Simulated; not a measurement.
A nucleus of charge 85.9 with 86 electrons, configuration [Rn].

Method: scalar-relativistic Kohn-Sham, LDA (Slater exchange, Perdew-Wang correlation), spin-polarised, spherical densities, point nucleus; computed with a radial shooting solver on a logarithmic mesh with Libxc functionals.

Energy parts (hartree):
part                       energy
total                 -23474.9396
kinetic                26924.2106
electron-nucleus      -58923.0909
Hartree                 8930.5510
exchange-correlation    -406.6104

Orbitals (lengths in bohr, moments of r in powers of bohr; r(max) is where P^2 peaks):
\begin{tabular}{lrrrr}
orbital & occ. & eigenvalue (hartree) & r(max) & <r^2> \\ \hline
1s & 2 & -3612.583 & 0.009140 & 0.0003161 \\
2s & 2 & -657.5642 & 0.05351 & 0.004767 \\
2p & 6 & -557.7351 & 0.04498 & 0.004132 \\
3s & 2 & -161.1485 & 0.1511 & 0.03059 \\
3p & 6 & -132.9273 & 0.1522 & 0.03209 \\
3d & 10 & -105.8642 & 0.1240 & 0.02661 \\
4s & 2 & -38.31752 & 0.3381 & 0.1441 \\
4p & 6 & -29.07931 & 0.3584 & 0.1663 \\
4d & 10 & -18.93257 & 0.3629 & 0.1841 \\
4f & 14 & -7.86081 & 0.3209 & 0.1974 \\
5s & 2 & -7.32941 & 0.7204 & 0.6634 \\
5p & 6 & -4.62608 & 0.8020 & 0.8568 \\
5d & 10 & -1.64838 & 0.9384 & 1.341 \\
6s & 2 & -0.77503 & 1.648 & 3.933 \\
6p & 6 & -0.25789 & 2.071 & 7.223 \\
\end{tabular}

The highest occupied level is 6p at -7.018 eV. The density falls to 0.001 e/bohr^3 at r = 4.61 bohr. Summed over all electrons, <r^2> = 77.53 bohr^2, which gives a Langevin (diamagnetic) susceptibility term of -61.4 x 10^-6 cm^3/mol.

The run behind this took 0.31 s (wall time) on one thread (processor not recorded).
